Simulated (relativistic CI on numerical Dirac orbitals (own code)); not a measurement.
# Forbidden transitions in Db55+

Computed by Dirac-Coulomb-Breit CI, separate exchange-only KLI orbitals for each configuration, QED by a radiative potential, unscaled Slater integrals (own radial code, finite nucleus).

Configuration list (outside the closed core [Ar] 3d10): 4s²4p⁶4d¹⁰4f⁴, 4s²4p⁶4d¹⁰4f³5s, 4s²4p⁵4d¹⁰4f⁵, 4s²4p⁶4d¹⁰4f²5s², 4s4p⁶4d¹⁰4f⁵, 4s²4p⁶4d¹⁰4f²5s5p, 4s²4p⁶4d¹⁰4f³5d, 4s²4p⁶4d⁹4f³5s², 4s²4p⁶4d¹⁰4f²5p², 4s²4p⁶4d¹⁰4f³6s. Levels of other configurations are missing.

| λ vac (Å) | Lower | Upper | Type | A (s⁻¹) | log gf |
| --- | --- | --- | --- | --- | --- |
| 229.80 | 4s²4p⁶4d¹⁰4f⁴ ³H4 [1] | 4s²4p⁶4d¹⁰4f⁴ ³G5 [19] | M1 | 1.29e+04 | -5.95 |
| 247.46 | 4s²4p⁶4d¹⁰4f⁴ ³H4 [1] | 4s²4p⁶4d¹⁰4f⁴ ⁵G4 [17] | M1 | 8.14e+03 | -6.17 |
| 262.30 | 4s²4p⁶4d¹⁰4f⁴ ³F2 [2] | 4s²4p⁶4d¹⁰4f⁴ ⁵D2 [21] | M1 | 2.28e+04 | -5.93 |
| 283.42 | 4s²4p⁶4d¹⁰4f⁴ ³H4 [1] | 4s²4p⁶4d¹⁰4f⁴ ³F4 [15] | M1 | 1.43e+04 | -5.81 |
| 310.01 | 4s²4p⁶4d¹⁰4f⁴ ³F2 [2] | 4s²4p⁶4d¹⁰4f⁴ ⁵D1 [16] | M1 | 1.61e+04 | -6.16 |
| 314.74 | 4s²4p⁶4d¹⁰4f⁴ ³H4 [1] | 4s²4p⁶4d¹⁰4f⁴ ³I5 [14] | M1 | 2.27e+04 | -5.43 |
| 345.75 | 4s²4p⁶4d¹⁰4f⁴ ⁵I5 [4] | 4s²4p⁶4d¹⁰4f⁴ ³H4 [25] | M1 | 1.06e+05 | -4.77 |
| 352.61 | 4s²4p⁶4d¹⁰4f⁴ ³H4 [1] | 4s²4p⁶4d¹⁰4f⁴ ⁵G3 [12] | M1 | 1.62e+04 | -5.67 |
| 368.65 | 4s²4p⁶4d¹⁰4f⁴ ³H4 [1] | 4s²4p⁶4d¹⁰4f⁴ ³G3 [9] | M1 | 9.34e+04 | -4.88 |
| 385.81 | 4s²4p⁶4d¹⁰4f⁴ ⁵I4 [5] | 4s²4p⁶4d¹⁰4f⁴ ⁵I5 [26] | M1 | 2.81e+05 | -4.16 |
| 389.82 | 4s²4p⁶4d¹⁰4f⁴ ⁵I4 [5] | 4s²4p⁶4d¹⁰4f⁴ ³H4 [25] | M1 | 3.49e+05 | -4.14 |
| 413.98 | 4s²4p⁶4d¹⁰4f⁴ ³H4 [1] | 4s²4p⁶4d¹⁰4f⁴ ⁵I4 [5] | M1 | 2.52e+05 | -4.23 |
| 416.24 | 4s²4p⁶4d¹⁰4f⁴ ⁵I5 [4] | 4s²4p⁶4d¹⁰4f⁴ ⁵I6 [22] | M1 | 5.38e+05 | -3.74 |
| 418.58 | 4s²4p⁶4d¹⁰4f⁴ ³F2 [2] | 4s²4p⁶4d¹⁰4f⁴ ³P2 [13] | M1 | 5.14e+04 | -5.17 |
| 440.87 | 4s²4p⁶4d¹⁰4f⁴ ³G3 [9] | 4s²4p⁶4d¹⁰4f⁴ ³H4 [25] | M1 | 1.34e+05 | -4.46 |
| 441.87 | 4s²4p⁶4d¹⁰4f⁴ ⁵I5 [4] | 4s²4p⁶4d¹⁰4f⁴ ³G5 [19] | M1 | 3.23e+03 | -5.98 |
| 442.22 | 4s²4p⁶4d¹⁰4f⁴ ³F2 [2] | 4s²4p⁶4d¹⁰4f⁴ ⁵G3 [12] | M1 | 3.10e+05 | -4.20 |
| 449.76 | 4s²4p⁶4d¹⁰4f⁴ ³L7 [8] | 4s²4p⁶4d¹⁰4f⁴ ³M8 [24] | M1 | 8.84e+04 | -4.34 |
| 458.58 | 4s²4p⁶4d¹⁰4f⁴ ³F2 [2] | 4s²4p⁶4d¹⁰4f⁴ ⁵G2 [11] | M1 | 1.37e+05 | -4.66 |
| 459.36 | 4s²4p⁶4d¹⁰4f⁴ ³K6 [7] | 4s²4p⁶4d¹⁰4f⁴ ⁵I7 [23] | M1 | 1.89e+05 | -4.05 |
| 460.39 | 4s²4p⁶4d¹⁰4f⁴ ³M8 [10] | 4s²4p⁶4d¹⁰4f⁴ ³M8 [24] | M1 | 1.90e+05 | -3.99 |
| 467.75 | 4s²4p⁶4d¹⁰4f⁴ ³F2 [2] | 4s²4p⁶4d¹⁰4f⁴ ³G3 [9] | M1 | 1.01e+04 | -5.64 |
| 476.12 | 4s²4p⁶4d¹⁰4f⁴ ³L7 [8] | 4s²4p⁶4d¹⁰4f⁴ ⁵I7 [23] | M1 | 1.20e+05 | -4.22 |
| 478.80 | 4s²4p⁶4d¹⁰4f⁴ ³H4 [1] | 4s²4p⁶4d¹⁰4f⁴ ⁵I5 [4] | M1 | 3.18e+05 | -3.92 |
| 504.09 | 4s²4p⁶4d¹⁰4f⁴ ³F2 [2] | 4s²4p⁶4d¹⁰4f⁴ ⁵F1 [6] | M1 | 1.50e+05 | -4.77 |
| 505.17 | 4s²4p⁶4d¹⁰4f⁴ ³P0 [3] | 4s²4p⁶4d¹⁰4f⁴ ⁵D1 [16] | M1 | 1.95e+05 | -4.65 |
| 516.50 | 4s²4p⁶4d¹⁰4f⁴ ⁵I4 [5] | 4s²4p⁶4d¹⁰4f⁴ ³G5 [19] | M1 | 3.92e+03 | -5.76 |
| 526.57 | 4s²4p⁶4d¹⁰4f⁴ ³K6 [7] | 4s²4p⁶4d¹⁰4f⁴ ⁵I6 [22] | M1 | 5.14e+04 | -4.56 |
| 615.17 | 4s²4p⁶4d¹⁰4f⁴ ⁵I4 [5] | 4s²4p⁶4d¹⁰4f⁴ ⁵G4 [17] | M1 | 6.11e+03 | -5.51 |
| 829.80 | 4s²4p⁶4d¹⁰4f⁴ ⁵G3 [12] | 4s²4p⁶4d¹⁰4f⁴ ⁵G4 [17] | M1 | 1.86e+04 | -4.76 |

Terms are leading LS components. Brackets give the number of a level in order of energy, since labels repeat. The list gives strong lines, with weight on those to low levels, among the lowest 200 of 2929 levels, so that lines to higher ones, which can be the strongest, are missing. Levels whose partners in the same complex of configurations lie outside the list can be far off, and so can their lines. Rates are taken at the computed energies, electric ones in the length gauge.

At this charge energies of transitions that change n are usually good to better than 1 %, and those within a shell (Δn = 0) to a few per cent.

LS names give the leading component of a level, which can be under half, so a name can repeat, a term be missing and a line seem to break the LS rules.

Timing: the run behind this took 1.4 s on one thread (processor not recorded).
